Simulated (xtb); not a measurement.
xtb input (GFN2-xTB):

```bash
xtb mol.xyz --gfn 2 --sp --chrg 0 --uhf 1
```
mol.xyz:
```
2

Te    -0.00000000    -0.00000000    -0.03140517
H      0.00000000     0.00000000     1.63306904
```

Output:

```
-----------------------------------------------------------
     |                   =====================                   |
     |                           x T B                           |
     |                   =====================                   |
     |                         S. Grimme                         |
     |          Mulliken Center for Theoretical Chemistry        |
     |                    University of Bonn                     |
      -----------------------------------------------------------

   xtb is free software: you can redistribute it and/or modify it under
   the terms of the GNU Lesser General Public License as published by
   the Free Software Foundation, either version 3 of the License, or
   (at your option) any later version.

   xtb is distributed in the hope that it will be useful,
   but WITHOUT ANY WARRANTY; without even the implied warranty of
   MERCHANTABILITY or FITNESS FOR A PARTICULAR PURPOSE.  See the
   GNU Lesser General Public License for more details.

   Cite this work as:
   * C. Bannwarth, E. Caldeweyher, S. Ehlert, A. Hansen, P. Pracht,
     J. Seibert, S. Spicher, S. Grimme, WIREs Comput. Mol. Sci., 2020, 11,
     e01493. DOI: 10.1002/wcms.1493

   for GFN2-xTB:
   * C. Bannwarth, S. Ehlert and S. Grimme., J. Chem. Theory Comput., 2019,
     15, 1652-1671. DOI: 10.1021/acs.jctc.8b01176
   for GFN1-xTB:
   * S. Grimme, C. Bannwarth, P. Shushkov, J. Chem. Theory Comput., 2017,
     13, 1989-2009. DOI: 10.1021/acs.jctc.7b00118
   for GFN0-xTB:
   * P. Pracht, E. Caldeweyher, S. Ehlert, S. Grimme, ChemRxiv, 2019, preprint.
     DOI: 10.26434/chemrxiv.8326202.v1
   for GFN-FF:
   * S. Spicher and S. Grimme, Angew. Chem. Int. Ed., 2020, 59, 15665-15673.
     DOI: 10.1002/anie.202004239

   for ALPB and GBSA implicit solvation:
   * S. Ehlert, M. Stahn, S. Spicher, S. Grimme, J. Chem. Theory Comput.,
     2021, 17, 4250-4261. DOI: 10.1021/acs.jctc.1c00471

   for ddCOSMO and CPCM-X implicit solvation:
   * M. Stahn, S. Ehlert, S. Grimme, J. Phys. Chem. A,
     2023, XX, XXXX-XXXX. DOI: 10.1021/acs.jpca.3c04382

   for DFT-D4:
   * E. Caldeweyher, C. Bannwarth and S. Grimme, J. Chem. Phys., 2017,
     147, 034112. DOI: 10.1063/1.4993215
   * E. Caldeweyher, S. Ehlert, A. Hansen, H. Neugebauer, S. Spicher,
     C. Bannwarth and S. Grimme, J. Chem. Phys., 2019, 150, 154122.
     DOI: 10.1063/1.5090222
   * E. Caldeweyher, J.-M. Mewes, S. Ehlert and S. Grimme, Phys. Chem. Chem. Phys.
     2020, 22, 8499-8512. DOI: 10.1039/D0CP00502A

   for sTDA-xTB:
   * S. Grimme and C. Bannwarth, J. Chem. Phys., 2016, 145, 054103.
     DOI: 10.1063/1.4959605

   in the mass-spec context:
   * V. Asgeirsson, C. Bauer and S. Grimme, Chem. Sci., 2017, 8, 4879.
     DOI: 10.1039/c7sc00601b
   * J. Koopman and S. Grimme, ACS Omega 2019, 4, 12, 15120-15133.
     DOI: 10.1021/acsomega.9b02011

   for metadynamics refer to:
   * S. Grimme, J. Chem. Theory Comput., 2019, 155, 2847-2862
     DOI: 10.1021/acs.jctc.9b00143

   for SPH calculations refer to:
   * S. Spicher and S. Grimme, J. Chem. Theory Comput., 2021, 17, 1701-1714
     DOI: 10.1021/acs.jctc.0c01306

   for ONIOM refer to:
   * C. Plett, A. Katbashev, S. Ehlert, S. Grimme, M. Bursch,
     Phys. Chem. Chem. Phys., 2023, 25, 17860-17868. DOI: 10.1039/D3CP02178E

   for DIPRO refer to:
   * J. Kohn, N. Gildemeister, S. Grimme, D. Fazzi, A. Hansen,
     J. Chem. Phys., 2023, just accepted.

   for PTB refer to:
   * S. Grimme, M. Mueller, A. Hansen, J. Chem. Phys., 2023, 158, 124111.
     DOI: 10.1063/5.0137838

   with help from (in alphabetical order)
   P. Atkinson, C. Bannwarth, F. Bohle, G. Brandenburg, E. Caldeweyher
   M. Checinski, S. Dohm, S. Ehlert, S. Ehrlich, I. Gerasimov, C. Hölzer
   A. Katbashev, J. Kohn, J. Koopman, C. Lavigne, S. Lehtola, F. März, M. Müller,
   F. Musil, H. Neugebauer, J. Pisarek, C. Plett, P. Pracht, F. Pultar,
   J. Seibert, P. Shushkov, S. Spicher, M. Stahn, M. Steiner, T. Strunk,
   J. Stückrath, T. Rose, and J. Unsleber

   ID    Z sym.   atoms
    1   52 Te     1
    2    1 H      2

           -------------------------------------------------
          |                Calculation Setup                |
           -------------------------------------------------

           -------------------------------------------------
          |                 G F N 2 - x T B                 |
           -------------------------------------------------

        Reference                      10.1021/acs.jctc.8b01176
      * Hamiltonian:
        H0-scaling (s, p, d)           1.850000    2.230000    2.230000
        zeta-weighting                 0.500000
      * Dispersion:
        s8                             2.700000
        a1                             0.520000
        a2                             5.000000
        s9                             5.000000
      * Repulsion:
        kExp                           1.500000    1.000000
        rExp                           1.000000
      * Coulomb:
        alpha                          2.000000
        third order                    shell-resolved
        anisotropic                    true
        a3                             3.000000
        a5                             4.000000
        cn-shift                       1.200000
        cn-exp                         4.000000
        max-rad                        5.000000

          ...................................................
          :                      SETUP                      :
          :.................................................:
          :  # basis functions                  11          :
          :  # atomic orbitals                  10          :
          :  # shells                            4          :
          :  # electrons                         7          :
          :  max. iterations                   250          :
          :  Hamiltonian                  GFN2-xTB          :
          :  restarted?                      false          :
          :  GBSA solvation                  false          :
          :  PC potential                    false          :
          :  electronic temp.          300.0000000     K    :
          :  accuracy                    1.0000000          :
          :  -> integral cutoff          0.2500000E+02      :
          :  -> integral neglect         0.1000000E-07      :
          :  -> SCF convergence          0.1000000E-05 Eh   :
          :  -> wf. convergence          0.1000000E-03 e    :
          :  Broyden damping             0.4000000          :
          :  net charge                          0          :
          :  unpaired electrons                  1          :
          ...................................................

 iter      E             dE          RMSdq      gap      omega  full diag
   1     -3.5457920 -0.354579E+01  0.869E+00    5.03       0.0  T
   2     -3.5524314 -0.663942E-02  0.177E+00    5.28       1.0  T
   3     -3.5524405 -0.901439E-05  0.103E+00    5.26       1.0  T
   4     -3.5524438 -0.330429E-05  0.572E-02    5.25       1.2  T
   5     -3.5524438 -0.588395E-07  0.980E-03    5.25       7.2  T
   6     -3.5524438 -0.254046E-08  0.486E-03    5.25      14.5  T
   7     -3.5524438 -0.660125E-10  0.178E-04    5.25     398.1  T
   8     -3.5524438 -0.942801E-12  0.134E-04    5.25     527.9  T

   *** convergence criteria satisfied after 8 iterations ***

         #    Occupation            Energy/Eh            Energy/eV
      -------------------------------------------------------------
         1        2.0000           -0.8032429             -21.8574
         2        2.0000           -0.4450974             -12.1117
         3        1.5000           -0.3458110              -9.4100
         4        1.5000           -0.3458110              -9.4100 (HOMO)
         5                         -0.1527392              -4.1562 (LUMO)
         6                          0.0268766               0.7313
         7                          0.0268766               0.7313
         8                          0.0300399               0.8174
         9                          0.0300399               0.8174
        10                          0.5307943              14.4436
      -------------------------------------------------------------
                  HL-Gap            0.1930719 Eh            5.2538 eV
             Fermi-level           -0.2975431 Eh           -8.0966 eV

 SCC (total)                   0 d,  0 h,  0 min,  0.002 sec
 SCC setup                      ...        0 min,  0.000 sec (  6.091%)
 Dispersion                     ...        0 min,  0.000 sec (  4.084%)
 classical contributions        ...        0 min,  0.000 sec (  1.198%)
 integral evaluation            ...        0 min,  0.000 sec ( 12.455%)
 iterations                     ...        0 min,  0.001 sec ( 56.650%)
 molecular gradient             ...        0 min,  0.000 sec (  7.923%)
 printout                       ...        0 min,  0.000 sec ( 10.787%)

         :::::::::::::::::::::::::::::::::::::::::::::::::::::
         ::                     SUMMARY                     ::
         :::::::::::::::::::::::::::::::::::::::::::::::::::::
         :: total energy              -3.548210259352 Eh    ::
         :: gradient norm              0.005870171691 Eh/a0 ::
         :: HOMO-LUMO gap              5.253752941850 eV    ::
         ::.................................................::
         :: SCC energy                -3.552443818523 Eh    ::
         :: -> isotropic ES            0.000007473234 Eh    ::
         :: -> anisotropic ES          0.000119530918 Eh    ::
         :: -> anisotropic XC          0.000238731264 Eh    ::
         :: -> dispersion             -0.000311608477 Eh    ::
         :: repulsion energy           0.004233559171 Eh    ::
         :: add. restraining           0.000000000000 Eh    ::
         :: total charge               0.000000000000 e     ::
         :::::::::::::::::::::::::::::::::::::::::::::::::::::

           -------------------------------------------------
          |                Property Printout                |
           -------------------------------------------------

    * Orbital Energies and Occupations

         #    Occupation            Energy/Eh            Energy/eV
      -------------------------------------------------------------
         1        2.0000           -0.8032429             -21.8574
         2        2.0000           -0.4450974             -12.1117
         3        1.5000           -0.3458110              -9.4100
         4        1.5000           -0.3458110              -9.4100 (HOMO)
         5                         -0.1527392              -4.1562 (LUMO)
         6                          0.0268766               0.7313
         7                          0.0268766               0.7313
         8                          0.0300399               0.8174
         9                          0.0300399               0.8174
        10                          0.5307943              14.4436
      -------------------------------------------------------------
                  HL-Gap            0.1930719 Eh            5.2538 eV
             Fermi-level           -0.2975431 Eh           -8.0966 eV

     #   Z          covCN         q      C6AA      α(0)
     1  52 Te       0.947    -0.004   428.817    38.593
     2   1 H        0.947     0.004     2.986     2.701

 Mol. C6AA /au·bohr⁶  :        502.600892
 Mol. C8AA /au·bohr⁸  :      46044.396690
 Mol. α(0) /au        :         41.293739

Wiberg/Mayer (AO) data.
largest (>0.10) Wiberg bond orders for each atom

 ---------------------------------------------------------------------------
     #   Z sym  total        # sym  WBO       # sym  WBO       # sym  WBO
 ---------------------------------------------------------------------------
Note: The following floating-point exceptions are signalling: IEEE_DENORMAL
normal termination of xtb
     1  52 Te   1.000 --     2 H    1.000
     2   1 H    1.000 --     1 Te   1.000
 ---------------------------------------------------------------------------

Topologies differ in total number of bonds
Writing topology from bond orders to xtbtopo.mol

molecular dipole:
                 x           y           z       tot (Debye)
 q only:        0.000       0.000       0.012
   full:        0.000      -0.000      -0.060       0.153
molecular quadrupole (traceless):
                xx          xy          yy          xz          yz          zz
 q only:       -0.019       0.000      -0.019       0.000       0.000       0.038
  q+dip:       -0.294       0.000      -0.294      -0.000       0.000       0.588
   full:       -0.650       0.000      -0.650       0.000      -0.000       1.300

           -------------------------------------------------
          | TOTAL ENERGY               -3.548210259352 Eh   |
          | GRADIENT NORM               0.005870171691 Eh/α |
          | HOMO-LUMO GAP               5.253752941850 eV   |
           -------------------------------------------------

------------------------------------------------------------------------
------------------------------------------------------------------------
 total:
 SCF:
```
